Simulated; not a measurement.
The numbers below are computed, except where a source is named.
How relativity changes the ionisation of the protactinium ion Pa+ ([Rn] 5f2 7s2) to Pa2+ ([Rn] 5f2 6d1). Spin-unpolarised spherical Kohn-Sham, PBE, point nucleus unless stated (finite: rms radius 5.6995 fm), a radial shooting solver on a logarithmic mesh with Libxc functionals. A level marked "c x" has the speed of light scaled by that factor and shares open shells by 2j + 1; other Dirac levels either fill j = l - 1/2 first or share by 2j + 1.

level                               E(Pa+) (hartree)  E(Pa2+) (hartree)  IE (eV)   HOMO  <r> HOMO (bohr)
non-rel.                                 -25010.9015        -25010.5813    8.711     7s            4.193
scalar-rel.                              -27205.7155        -27205.2366   13.031     5f            1.551
scalar-rel., finite nucleus              -27190.3899        -27189.9119   13.005     5f            1.551
Dirac, 2j+1 shares                       -27301.8085        -27301.3294   13.038  5f7/2            1.583
Dirac, low j first                       -27301.8387        -27301.3737   12.652  5f5/2            1.541
Dirac, 2j+1 shares, finite nucleus       -27286.1936        -27285.7155   13.011  5f7/2            1.582
Dirac, c x 0.85                          -28643.9297        -28643.3543   15.657  5f7/2            1.758
Dirac, c x 1.25                          -26334.5142        -26334.1025   11.205  7s1/2            3.942
Dirac, c x 3                             -25214.0931        -25213.7588    9.096  7s1/2            4.154

NIST Atomic Spectra Database: 11.9 eV (semi-empirical). The relativistic part of the total energy of Pa+ is -2275 hartree (Dirac, 2j+1 shares, finite nucleus), 9.1 % of the non-relativistic value. Spin polarisation and multiplet splitting of open shells are left out at every level.

Beside tabulated values, note that relativity, absent from the non-relativistic runs, is large for the heavy elements, and spin-unpolarised runs miss the spin-polarisation part of the exchange energy of open shells, and scalar-relativistic runs lack spin-orbit coupling.

Time and hardware: 18 timed runs behind this needed 0.19 to 0.33 s of wall time each (median 0.3 s), on one thread (processor not recorded).
